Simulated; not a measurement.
Cl₃Ge, charge +1, singlet, geometry from GFN2-xTB (a state made from the parent by changing its charge); BHLYP/STO-3G.

Here is a job for the program.
Input:
```yaml
crystal:
  periodic: [false, false, false]
  atoms:
    - {symbol: Cl, position_ang: [-1.50744142, -1.40047527, 0.05473309]}
    - {symbol: Ge, position_ang: [0.00000000, -0.00000000, -0.00000000]}
    - {symbol: Cl, position_ang: [-0.45992853, 2.00558555, -0.05290265]}
    - {symbol: Cl, position_ang: [1.96736995, -0.60511028, -0.00183045]}
basis:
  gaussian:
    orbitals: STO-3G
hamiltonian:
  xc: {name: BHLYP}
total_charge: 1
```

It wrote (shortened):

```
Functional definition: BHLYP
470 factors; integrals over basis functions are off by at most 1.1e-5 eV
mean field evaluation 1: about -93019.1596 eV, gradient 3.2e1 eV
mean field evaluation 2: about -93021.0579 eV, gradient 2.8e1 eV
mean field evaluation 4: about -93024.4092 eV, gradient 1.4e-1 eV
mean field evaluation 8: about -93024.4224 eV, gradient 1.4e-3 eV
mean field -93024.42240954 eV, -3418.5844693324 hartree, gradient 7.5e-6 eV, S^2 0.000000; 0 other end points of the search recorded, 0 dependent functions left out
reference -93024.42252619 eV, -3418.5844736191 hartree; 41, 41 occupied and 4, 4 virtual orbitals, 470 factors
Total energy: -93024.42252619 eV, -3418.5844736191 hartree
```
